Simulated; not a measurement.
`[OH][AlH][SiH2][SeH]`. Charge 0, multiplicity 1.

```xyz
9

O     1.227   -0.266   -1.539
Al    0.239    0.935   -0.855
Si   -0.917    0.105    1.128
Se   -0.095   -1.999    1.526
H     1.765   -0.143   -2.320
H     0.168    2.373   -1.523
H    -2.397    0.046    0.957
H    -0.683    0.943    2.339
H     0.694   -1.993    0.287
```

**Question.** List the harmonic frequencies (cm⁻¹, unscaled) at PBE0-D4/def2-TZVP. (An estimate is asked.)

**Answer.** The program gave: 10, 69, 182, 199, 310, 358, 419, 423, 492, 564, 640, 661, 694, 784, 852, 945, 1914, 2189, 2195, 2432, 3952.

Wall time of a run on this molecule: PBE0-D4/def2-TZVP vibrational analysis, 2.2 min. It ran on 4 threads of Arm Neoverse V2. Shared host; development build.
